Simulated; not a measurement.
Basis-set extrapolation for C$_{2}$H$_{6}$AlN (`C[N]1[CH2][AlH]1`) (PBE0-D4/def2-TZVP geometry, frozen core, the Gaussian-basis code of the program). Multiplicity 1, RHF reference.

|  | def2-TZVPP | def2-QZVPP |
| --- | --- | --- |
| HF | -375.591349 | -375.604983 |
| MP2 correlation | -0.633959 | -0.675644 |
| CCSD(T) correlation | -0.695568 | not run |

Energies in hartree. Use E(X) = E(∞) + A·exp(−7.88·√X) for Hartree–Fock and E(X) = E(∞) + B·X^(−2.97) for correlation, with X = 3 and 4, and add CCSD(T) minus MP2 of the smaller set to the MP2 limit.

Q: What is the CCSD(T) energy at the basis-set limit?

A: HF limit: -375.604983 + (-0.013634) × 0.13774 = -375.60686. MP2 limit: -0.675644 + (-0.041685) × 0.74074 = -0.70652. Higher-order term: -0.695568 − (-0.633959) = -0.06161. Total: -376.37499 hartree, 231.2 kJ/mol below CCSD(T)/def2-TZVPP.

Wall-clock times of runs on this molecule (10 atoms): PBE0-D4/def2-TZVPP single point, 2.9 s; PBE0-D4/def2-TZVP vibrational analysis, 2.3 min. They ran on 2 threads of Arm Neoverse V2. The hosts were shared, so the times are rough. The program was a development build.
